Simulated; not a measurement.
Values are calculated unless marked as measured or tabulated.
Q: The mean radii <r> (bohr) of the occupied orbitals of an atom or ion are listed with their occupations. Level of theory: non-relativistic Kohn-Sham, exchange-only PBE, spin-polarised, spherical densities, point nucleus (a radial shooting solver on a logarithmic mesh with Libxc functionals).

orbital  occ.      <r>
1s          2  0.01348
2s          2  0.05603
2p          6  0.04714
3s          2   0.1374
3p          6   0.1297
3d         10   0.1116
4s          2   0.2836
4p          6   0.2805
4d         10   0.2714
4f         14   0.2498
5s          2   0.5541
5p          6   0.5669
5d         10   0.5976
5f         14   0.6800
6s          2    1.164
6p          6    1.264
6d         10    1.671
7s          2    3.497

Name the element and its charge. Open shells, if any, are filled with parallel spins first.

A: Z = 112, copernicium, charge 0: Cn in [Rn] 5f14 6d10 7s2. The 1s radius gives Z: for a bare nucleus <r> = 1.5/Z, 0.01339 bohr for Z = 112, and screening makes it slightly larger (0.01348 here). The occupations add up to 112, and the charge is Z minus that.

Timing: the calculation behind this took 0.39 s on one thread (processor not recorded).
